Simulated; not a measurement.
## CHBI: structure from calculated spectroscopic constants

These gas-phase data were calculated for one isomer of CHBI at PBE0-D3(BJ)/def2-SVP (harmonic, unscaled wavenumbers; equilibrium rotational constants with average atomic masses):

- rotational constants: 2.897 GHz
- all wavenumbers above 1500 cm⁻¹: 3415, 1725
- dipole moment: 0.50 D (PBE0/def2-TZVPD)

Candidates:

(1) `[CH]=BI`, a doublet
(2) `B=[C]I`, a doublet

Task: Which structure fits?

Result: Candidate (1). No mode falls between 2350 and 2900 cm⁻¹, where the B–H stretch of (2) would stand.

The same quantities for all candidates:

```
     rotational constants (GHz)  wavenumbers above 1500 cm⁻¹  dipole (D)  E above the lowest, PBE0-D3(BJ)/def2-SVP (kcal/mol)
(1)                       2.897                   3415, 1725        0.50                                                  0.0
(2)                       3.166                   2842, 1714        0.49                                                 22.0
```

Harmonic stretches to hydrogen usually lie a few per cent above observed fundamentals. Each candidate is one conformer. Open shells are spin-unrestricted. Atoms past krypton carry core potentials. Programs: an electronic-structure code.

Timing: 6 timed runs behind this (inputs of 4 atoms) needed 5.7 s to 2.7 min of wall time each (median 35 s), on one thread of Arm Neoverse V2. Launch command: `dft run input.yaml --threads 1 --pin off --max-ram 2610MiB --events-out events.jsonl --progress --plain --runs-dir runs`. The hosts were shared with other jobs. The program was a development build.
